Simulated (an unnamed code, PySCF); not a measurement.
Energy difference R1 → P1, each structure at its B3LYP-D3(BJ)/def2-TZVP stationary point, reached from a drawn start; harmonic modes at that level show minima.
P1, C4H4N2 (SMILES N#CCCC#N) (charge 0, multiplicity 1):
```xyz
10

N     -2.0779     1.6128    -0.6572
C     -1.4918     0.6997    -0.2791
C     -0.7393    -0.4636     0.1749
C      0.7422    -0.4204    -0.2540
C      1.4873     0.6487     0.3998
N      2.0677     1.4839     0.9344
H     -1.2013    -1.3594    -0.2440
H     -0.8144    -0.5331     1.2612
H      1.2103    -1.3733    -0.0006
H      0.8171    -0.2954    -1.3354
```
R1, C4H4N2 (SMILES N#CCCC#N) (charge 0, multiplicity 1):
```xyz
10

N     -1.884     2.207    -0.619
C     -1.392     1.239    -0.240
C     -0.738     0.022     0.224
C      0.739    -0.022    -0.223
C      1.392    -1.240     0.239
N      1.883    -2.208     0.616
H     -1.275    -0.843    -0.168
H     -0.802    -0.023     1.312
H      0.803     0.025    -1.312
H      1.276     0.842     0.170
```

P less R. No zero-point or thermal terms. One arrangement of each flexible species, with no search for the lowest.

Correlated levels freeze the cores. CBS(a, b) extrapolates the correlation energy as X⁻³ and adds the Hartree–Fock energy of set b.

Programs: unnamed code (Gaussian basis) for Hartree–Fock, density functionals and correlated methods; PySCF for the D3/D4 terms. No computed number here is a measurement.

**Question.** What reaction energy does MP2/CBS(cc-pVTZ, cc-pVQZ) + ΔCCSD(T)/cc-pVTZ give?

**Answer.** 0.9 kcal/mol

**Question.** What reaction energy does B3LYP-D4/def2-TZVPP give?

**Answer.** 0.9 kcal/mol

**Question.** Estimate the reaction energy that wB97M-V/def2-TZVPP returns for this input.

**Answer.** 1.0 kcal/mol

The unnamed code is a program for electronic structure.
